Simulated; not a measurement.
Species: Hs III. Configuration: [Rn] 5f14 6d5 7s1. Method: Dirac Kohn-Sham, LDA (Slater exchange, Perdew-Wang correlation), spin-unpolarised, spherical densities, point nucleus; open shells fill j = l - 1/2 first; computed with a radial shooting solver on a logarithmic mesh with Libxc functionals.

Radial electron density D(r) = 4 pi r^2 rho(r):

```
   r/bohr * D(r) (the largest magnitude, 218, reaches the edge; | marks zero)
 0.001171 |                 *
   0.0016 |                       *
 0.002168 |                              *
 0.002962 |                                     *
 0.004047 |                                           *
 0.005485 |                                               *
 0.007493 |                                              *
  0.01024 |                                          *
  0.01387 |                                       *
  0.01895 |                                           *
  0.02589 |                                                   *
  0.03509 |                                                      *
  0.04794 |                                               *
  0.06549 |                                              *
  0.08876 |                                                      *
   0.1213 |                                               *
   0.1657 |                                     *
   0.2245 |                                          *
   0.3067 |                            *
    0.419 |                *
   0.5679 |                *
   0.7759 |          *
     1.06 |     *
    1.437 |  *
    1.962 |*
    2.681 *
    3.634 *
    4.964 *
    6.782 *
```

D(r) has 5 maxima, at r = 0.00609, 0.0327, 0.0939, 0.225, 0.512 bohr, and minima at 0.0142, 0.0576, 0.163, 0.450 bohr, inside which lie 2.21, 10.64, 30.37, 63.90 electrons.

Cost: the run behind this took 0.24 s on one thread (processor not recorded).
